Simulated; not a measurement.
C3H7Cl2InO⁻, that is InCl2(OiPr) with one electron more. Charge -1, multiplicity 2. Geometry PBE0-D4/def2-SVP, that of the neutral singlet; atoms count from 1.

```xyz
14

In   -1.541   -1.318   -1.546
Cl   -3.424   -1.456   -0.172
Cl   -1.475   -2.586   -3.490
O    -0.023   -0.117   -1.129
C     0.104    0.540    0.120
C     1.334    1.424    0.020
C     0.200   -0.459    1.261
H    -0.777    1.189    0.300
H     2.230    0.808   -0.149
H     1.475    2.009    0.942
H     1.233    2.120   -0.825
H    -0.723   -1.061    1.336
H     1.053   -1.138    1.101
H     0.335    0.045    2.230
```

In the def2 sets In takes a core potential; there is no spin–orbit coupling. The highest occupied level of the charge -1 doublet lies above zero (up to 0.45 eV). By energy differences its removal costs 1.11 eV (vertical, to the charge 0 singlet, at PBE0-D4/def2-TZVPD); a positive level beside a positive removal energy at the same level points to self-interaction error.

(1) Estimate the Mulliken populations from the PBE0/def2-TZVPD orbitals of the program.

(2) Where does the spin sit?

(3) And the Mayer bond orders between bonded heavy atoms (over 0.3)?

Answers

(1) 
| atom | charge (e) | spin (α − β) |
| --- | --- | --- |
| In1 | 0.26 | 0.99 |
| Cl2 | -0.51 | 0.01 |
| Cl3 | -0.50 | 0.01 |
| O4 | -0.52 | -0.01 |
| C5 | 1.01 | -0.04 |
| C6 | -0.96 | 0.03 |
| C7 | -1.01 | 0.00 |
| H8 | -0.05 | 0.01 |
| H9 | 0.19 | 0.00 |
| H10 | 0.26 | -0.01 |
| H11 | 0.17 | 0.00 |
| H12 | 0.23 | 0.02 |
| H13 | 0.20 | 0.00 |
| H14 | 0.22 | -0.01 |
Mulliken values and Mayer orders depend strongly on the basis. With diffuse functions, as here, like atoms can get unlike values, and bond orders can come out too low or too high.

(2) Summed by element: In 0.99, Cl 0.02, O -0.01, C -0.01, H 0.01, of 1 unpaired in all. Largest on single atoms: In1 0.99, C5 -0.04, C6 0.03.

(3) In1–Cl2 0.50 (2.34 Å); In1–Cl3 0.50 (2.32 Å); In1–O4 0.47 (1.98 Å); O4–C5 0.44 (1.42 Å); C5–C6 0.75 (1.52 Å); C5–C7 0.81 (1.52 Å).
